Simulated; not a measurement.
Polarisability of the californium ion Cf+, [Rn] 5f10 7s1, at imaginary frequency. All-electron calculation, scalar-relativistic Kohn-Sham, LB94 model potential, spin-polarised, spherical densities, finite nucleus; open shells are filled with parallel spins first (spin-orbit coupling, left out, can overturn this in heavy ions); Fermi nuclear charge, rms radius 5.84 fm (estimated from 0.836 A^(1/3) + 0.57 fm). Program: a radial shooting solver on a logarithmic mesh with Libxc functionals. Response by self-consistent Sternheimer equations with the Hartree and adiabatic LDA kernel, the relativistic mass of each level held fixed and spin-orbit coupling left out.

| w (hartree) | alpha1(iw) (bohr^3) |
|---|---|
| 0.00266 | 39.20 |
| 0.0143 | 39.04 |
| 0.0360 | 38.18 |
| 0.0697 | 35.70 |
| 0.118 | 30.89 |
| 0.186 | 24.36 |
| 0.280 | 17.92 |
| 0.413 | 12.87 |
| 0.605 | 9.269 |
| 0.892 | 6.616 |
| 1.35 | 4.476 |
| 2.12 | 2.718 |
| 3.59 | 1.390 |
| 6.94 | 0.5320 |
| 17.5 | 0.1186 |

Static values: alpha1 = 39.20 bohr^3 (5.809 angstrom^3; uncoupled 67.53). C6 = 335.1, triple-dipole C9 = 8528 atomic units. One-pole (London) frequency 4 C6 / (3 alpha1^2) = 0.291 hartree, against 0.516 for minus the highest occupied eigenvalue.

The calculation behind this took 2.5 s of wall time on one thread (processor not recorded).
